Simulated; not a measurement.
Reactions of BCl₂GeH₅Si (`[SiH3][GeH]([Cl])[BH]Cl`).

Gas-phase electronic energies from the program, PBE0-D4/def2-TZVP geometries. CCSD(T)/CBS adds triple-zeta CCSD(T) − MP2 to the extrapolated MP2 energy (def2 sets, frozen cores). This one scheme is used for every species. Functionals use def2-TZVPP. B3LYP here is the variant with VWN-RPA as its local correlation; programs differ in this. For Br, Ge, Se outer-core shells are correlated without core-valence functions, which leaves a few kJ/mol of doubt a bond. Scalar relativity is left out up to krypton. Each species was taken in one conformer, which may not be the lowest.

| reaction | CCSD(T)/CBS(def2) (eV) |
| --- | --- |
| `[SiH3][GeH]([Cl])[BH]Cl` + `CBS` → `SBBCl` + `[CH3][GeH]([SiH3])[Cl]` | 0.21 |
| `[SiH3][GeH]([Cl])[BH]Cl` + `OCC(F)(F)F` → `FC(F)(F)COBCl` + `[SiH3][GeH2][Cl]` | ? |
| `[SiH3][GeH]([Cl])[BH]Cl` + `CC#N` → `[CH3][GeH]([SiH3])[Cl]` + `N#CBCl` | -0.47 |
| `[SiH3][GeH]([Cl])[BH]Cl` + `C[SeH]` → `C[Se]BCl` + `[SiH3][GeH2][Cl]` | -0.88 |
| `[SiH3][GeH]([Cl])[BH]Cl` + `C[Se]C` → `C[Se]BCl` + `[CH3][GeH]([SiH3])[Cl]` | -1.28 |
| `[SiH3][GeH]([Cl])[BH]Cl` + `CC(C)(O)F` → `CC(O)(F)BCl` + `[CH3][GeH]([SiH3])[Cl]` | 0.02 |
| `[SiH3][GeH]([Cl])[BH]Cl` + `BF` → `FBBCl` + `[SiH3][GeH2][Cl]` | ? |
| `[SiH3][GeH]([Cl])[BH]Cl` + H₂Se → `ClB[SeH]` + `[SiH3][GeH2][Cl]` | -0.81 |
| `[SiH3][GeH]([Cl])[BH]Cl` + `CBr` → `ClBBr` + `[CH3][GeH]([SiH3])[Cl]` | ? |
| `[SiH3][GeH]([Cl])[BH]Cl` + `[AlH3]` → `[SiH3][GeH2][Cl]` + `[AlH2][BH]Cl` | 0.28 |

Q: Fill in the missing values. (Best estimate.)

A: The calculation gave: `[SiH3][GeH]([Cl])[BH]Cl` + `OCC(F)(F)F` → `FC(F)(F)COBCl` + `[SiH3][GeH2][Cl]`: -1.39 eV; `[SiH3][GeH]([Cl])[BH]Cl` + `BF` → `FBBCl` + `[SiH3][GeH2][Cl]`: +0.28 eV; `[SiH3][GeH]([Cl])[BH]Cl` + `CBr` → `ClBBr` + `[CH3][GeH]([SiH3])[Cl]`: -1.42 eV.

Largest T1 diagnostic: 0.015, for `SBBCl`.

Wall times of runs on species here (3 to 12 atoms): PBE0-D4/def2-TZVPP single point (22 runs), 0.3 to 6.5 s each on 2 to 4 threads, plus one NVIDIA H100 GPU for 2 of the runs; PBE0-D4/def2-TZVP vibrational analysis (19 runs), 2.1 s to 3.4 min each on 2 to 4 threads. They ran on various AMD EPYC, Arm Neoverse and Intel Xeon processors (where recorded). Some hosts and some GPUs were shared with other jobs. The program was a development build.
